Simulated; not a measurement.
Kohn–Sham single points on BrNO, SMILES `O=NBr`.

```yaml
crystal:
  periodic: [false, false, false]
  atoms:
    - {symbol: O, position_ang: [0.942060, -0.646173, 0.448748]}
    - {symbol: N, position_ang: [-0.044642, -0.636516, -0.092775]}
    - {symbol: Br, position_ang: [-0.897418, 1.282689, -0.355972]}
basis:
  gaussian: {orbitals: def2-TZVPP}
hamiltonian: {xc: pbe0, dispersion: d4}
output: {orbitals: {seedname: orbitals}}
```

```sh
$ dft run in.yaml --threads 4 --pin off --events-out ev --progress --plain --max-ram 10444MiB
```

Output, abridged:

```
Functional definition: PBE0
719 factors; their error is unknown
mean field evaluation 1: about -73569.4761 eV, gradient 2.1e1 eV
mean field evaluation 2: about -73568.0023 eV, gradient 3.7e1 eV
mean field evaluation 4: about -73570.1190 eV, gradient 3.8e0 eV
mean field evaluation 8: about -73570.6082 eV, gradient 4.9e-1 eV
mean field evaluation 16: about -73570.6084 eV, gradient 7.4e-5 eV
mean field -73570.60838770 eV, -2703.6699902986 hartree, gradient 7.4e-5 eV, S^2 0.000000; 0 other end points of the search recorded, 0 dependent functions left out
reference -73570.60840611 eV, -2703.6699909751 hartree; 25, 25 occupied and 85, 85 virtual orbitals, 719 factors
Total energy: -73570.64796416 eV, -2703.6714447065 hartree
```

Hardware: 4 threads of an Arm Neoverse V1 on a shared host. Wall time 0.6 s, peak host memory 0.17 GiB.

The same input with `hamiltonian: {xc: {name: wB97M-V}}` and forces (abridged; 2.3 s):

```
Functional definition: wB97M-V
mean field evaluation 16: about -73577.6125 eV, gradient 2.5e-4 eV
mean field -73577.61245725 eV, -2703.9273851070 hartree, gradient 6.0e-5 eV, S^2 0.000000
Total energy: -73577.61248431 eV, -2703.9273861013 hartree
Atom 0 force     0.045610     0.131561     0.039182 eV/Å
Atom 1 force    -0.130990    -0.092139    -0.081904 eV/Å
Atom 2 force     0.085379    -0.039421     0.042722 eV/Å
Dipole moment:     0.238592    -0.343713     0.094352 e Å
```

Changing it to `hamiltonian: {xc: {name: CAM-B3LYP}, dispersion: d4}` (abridged; 0.8 s):

```
Functional definition: CAM-B3LYP
mean field evaluation 16: about -73584.5474 eV, gradient 9.3e-5 eV
mean field -73584.54735201 eV, -2704.1822377886 hartree, gradient 1.2e-5 eV, S^2 0.000000
Total energy: -73584.58740518 eV, -2704.1837097157 hartree
```

With the line `hamiltonian: {xc: hse06, dispersion: d4}` (abridged; 0.7 s):

```
Functional definition: HSE06
mean field evaluation 16: about -73570.5949 eV, gradient 3.9e-5 eV
mean field -73570.59493271 eV, -2703.6694958366 hartree, gradient 3.9e-5 eV, S^2 0.000000
Total energy: -73570.63169481 eV, -2703.6708468190 hartree
```

The same input with `hamiltonian: {xc: lda}` (abridged; 0.35 s):

```
Functional definition: SPW92
mean field evaluation 16: about -73459.8487 eV, gradient 3.8e-5 eV
mean field -73459.84866532 eV, -2699.5996455767 hartree, gradient 4.3e-5 eV, S^2 0.000000
Total energy: -73459.84868816 eV, -2699.5996464160 hartree
```

Changing it to `hamiltonian: {xc: {name: PBE-QIDH}}` (abridged; 1.1 s):

```
Functional definition: PBE-QIDH
mean field evaluation 16: about -73553.9619 eV, gradient 5.5e-4 eV
mean field -73553.96193062 eV, -2703.0582442841 hartree, gradient 3.3e-6 eV, S^2 0.000000; unrestricted orbitals would lower it
11 core orbitals not correlated: weight in the atoms' cores, before any rotation towards them, 1.000 or more for the frozen orbitals, at most 0.000 for the correlated occupied ones
second order -22.16830389 eV of doubles, -0.00000000 eV of singles
Total energy: -73561.35137276 eV, -2703.3298012740 hartree
```

HSE06 is the plane-wave form, built on full-range PBE exchange.
